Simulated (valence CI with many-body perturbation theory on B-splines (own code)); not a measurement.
**Mc⁸²⁺: calculated level list**

Calculated by valence CI with perturbative core correlation (CI+MBPT): five valence electrons over a frozen Dirac-Fock core [Ar] 3d10, a basis of 9 s, 9 p, 8 d, 6 f, 3 g, 1 h functions for each j, with the one-electron correlation potential Σ1 (screened to all orders), the two-electron term Σ2, the three-electron term Σ3, Breit, model QED; selected single and double excitations, second order for the rest (own B-spline code, finite nucleus).

The last digits are not significant, and no measured levels were compared; by estimate large intervals hold to a few tenths of a per cent, small ones and those within an open d or f shell to about a per cent. Among the levels kept, up to 620 cm⁻¹ of a level comes from second order outside the variational space, and about a tenth of that is noise between levels of different J, which matters for small intervals. The start configuration was taken from a lighter ion of the sequence.

Levels 46 to 63 of 63, with energies above the lowest level, (4s^2 4p1/2^2 4p3/2) J=3/2. "Leading %" is the weight of the configuration and term that name the level; weights of strongly mixed levels are sums over their largest components and can fall short. In the jj column 3d3/2^4 stands for four electrons in 3d with j = 3/2.

```csv
No.,Configuration,Term,J,E (× 10³ cm⁻¹),Leading %,Leading jj,Second component,g
46,4s2 4p 4d2,4F°,5/2,15570,18,4s^2 4p1/2 4d3/2 4d5/2 (84 %),16 % 4s2 4p 4d2 4G°,1.022
47,4s2 4p 4d2,2H°,9/2,15570,42,4s^2 4p1/2 4d3/2 4d5/2 (72 %),22 % 4s2 4p 4d2 2G°,0.988
48,4s2 4p 4d2,4D°,3/2,15621,39,4s^2 4p1/2 4d3/2 4d5/2 (94 %),18 % 4s2 4p 4d2 2D°,1.119
49,4s2 4p 4d2,4P°,1/2,15646,49,4s^2 4p1/2 4d3/2 4d5/2 (99 %),28 % 4s2 4p 4d2 4D°,1.770
50,4s 4p2 4d2,4F,3/2,15701,44,4s 4p1/2^2 4d3/2^2 (99 %),22 % 4s 4p2 4d2 6G,0.511
51,4s2 4p2 4f,2G°,7/2,15756,49,4s^2 4p1/2 4p3/2 4f5/2 (83 %),32 % 4s2 4p2 4f 4G°,0.935
52,4s2 4p2 4f,4G°,5/2,15757,40,4s^2 4p1/2 4p3/2 4f5/2 (83 %),21 % 4s2 4p2 4f 2D°,0.909
53,4s2 4p2 4f,4F°,3/2,15775,70,4s^2 4p1/2 4p3/2 4f5/2 (96 %),13 % 4s2 4p2 4f 2D°,0.560
54,4s2 4p2 4f,2F°,7/2,15778,18,4s^2 4p1/2 4p3/2 4f5/2 (53 %),14 % 4s2 4p 4d2 2F°,1.076
55,4s 4p2 4d2,4F,5/2,15785,22,4s 4p1/2^2 4d3/2^2 (99 %),10 % 4s 4p2 4d2 2F,1.036
56,4s2 4p2 4f,2F°,5/2,15799,38,4s^2 4p1/2 4p3/2 4f5/2 (64 %),9 % 4s2 4p2 4f 4F°,1.018
57,4s2 4p2 4f,2D°,3/2,15894,43,4s^2 4p1/2 4p3/2 4f5/2 (78 %),20 % 4s2 4p2 4f 4D°,0.995
58,4s 4p2 4d2,4P,1/2,15897,42,4s 4p1/2^2 4d3/2^2 (99 %),17 % 4s 4p2 4d2 2P,2.097
59,4s2 4p2 4f,2H°,9/2,15910,40,4s^2 4p1/2 4p3/2 4f5/2 (70 %),16 % 4s2 4p2 4f 4G°,1.004
60,4s2 4p2 4f,2P°,1/2,15940,65,4s^2 4p1/2 4p3/2 4f5/2 (99 %),34 % 4s2 4p2 4f 4D°,0.431
61,4s2 4p2 4f,2F°,5/2,15944,18,4s^2 4p1/2 4d3/2 4d5/2 (59 %),12 % 4s2 4p 4d2 4F°,1.094
62,4s2 4p 4d2,2P°,3/2,15960,22,4s^2 4p1/2 4d3/2 4d5/2 (76 %),14 % 4s2 4p 4d2 4S°,1.265
63,4s2 4p 4d2,2F°,7/2,16036,21,4s^2 4p1/2 4d3/2 4d5/2 (50 %),16 % 4s2 4p 4d2 2G°,1.111
```

Where two levels of one J and parity lie close, their mixing, g and order are uncertain.

The calculation behind this took 3.9 min of wall time on one thread of Arm Neoverse V1. The host was shared with other jobs, which can slow a run.
